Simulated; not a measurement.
Results at the PBE0-D4/def2-TZVP geometry: size of the dipole moment (B3LYP/def2-TZVPP) 2.48 D; LUMO energy (B3LYP/def2-TZVPP) -2.62 eV; size of the dipole moment (ωB97M-V/def2-TZVPP) 2.43 D.

Each molecule was computed in one conformer, which needn't be the lowest.

Task: Which molecule gave them?
A. `N[SiH2][SbH2]`
B. `N#CB(N)O`
C. `C[B]1[AlH][CH]1F`
D. `B[C](=C)[AlH][F]`

Result: D. The others give `N[SiH2][SbH2]`: 1.47, -0.54, 1.53; `C[B]1[AlH][CH]1F`: 2.84, -1.55, 2.99; `N#CB(N)O`: 3.11, -0.98, 3.08.

B3LYP here is the variant with VWN-RPA as its local correlation; programs differ in this.

Wall-clock times of runs on species here: PBE0-D4/def2-TZVP vibrational analysis (4 runs), 1.7 to 3.5 min each. They ran on 2 threads of various Arm Neoverse and Intel Xeon processors. Shared hosts; development build.
